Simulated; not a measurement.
Stretching the Pb1–H2 bond in H3NPb (SMILES [NH2][PbH]) (multiplicity 1 held, fragments rigid). Energies count from the point at 1.865 Å.
Geometry at that point (charge 0, multiplicity 1):
```xyz
5

Pb    -0.05695     0.13457     0.16633
H     -0.74542     1.24452    -1.16451
N      0.56444    -1.27985    -1.29975
H      0.42876    -1.17436    -2.29403
H      1.03518    -2.14589    -1.08221
```

Restricted levels (R-, RO-) in cc, def2 and unpolarised 6-31G sets keep to the state of the molecule at rest. Active spaces are followed from a long bond inwards. Curves can end on different states.

Frozen-core correlation. Filled d and f shells under p-block atoms count as core.

Run with an electronic-structure code (Gaussian orbitals). Each number belongs to the level named beside it. In def2 rows elements past Kr take small-core potentials, without spin–orbit coupling.

R-PBE/def2-TZVPP gives 338.1 kJ/mol for the energy at R = 5.967 Å.

Problem. How do the other levels lie against it? Give each less PBE: R-r2SCAN/def2-TZVPP, R-wB97X-V/def2-TZVPP, R-MP2/def2-TZVPP, R-CCSD(T)/def2-TZVPP, SC-NEVPT2 on CASSCF(2,2)/def2-TZVPP, FIC-MRCISD+Q on CASSCF(2,2)/def2-TZVPP.

Solution. R-r2SCAN/def2-TZVPP 30.7; R-wB97X-V/def2-TZVPP 159.7; R-MP2/def2-TZVPP 35.6; R-CCSD(T)/def2-TZVPP -170.0; SC-NEVPT2 on CASSCF(2,2)/def2-TZVPP -96.2; FIC-MRCISD+Q on CASSCF(2,2)/def2-TZVPP -82.6 kJ/mol. 3 of 6 lie above PBE; the widest gap is to R-CCSD(T)/def2-TZVPP. With the bond stretched this far, coupled cluster on a closed-shell reference breaks down: the R-CCSD(T) value, well below both multireference levels, is a failure of the method and not the bond's true energy.

Doubts at one or more of the structures used: a restricted determinant that unrestricted orbitals would lower (R-PBE/def2-TZVPP, R-r2SCAN/def2-TZVPP, R-wB97X-V/def2-TZVPP, R-MP2/def2-TZVPP, R-CCSD(T)/def2-TZVPP); other coupled-cluster roots lie near (R-CCSD(T)/def2-TZVPP); T1 above 0.05 (R-CCSD(T)/def2-TZVPP).

The program is a code for electronic structure.
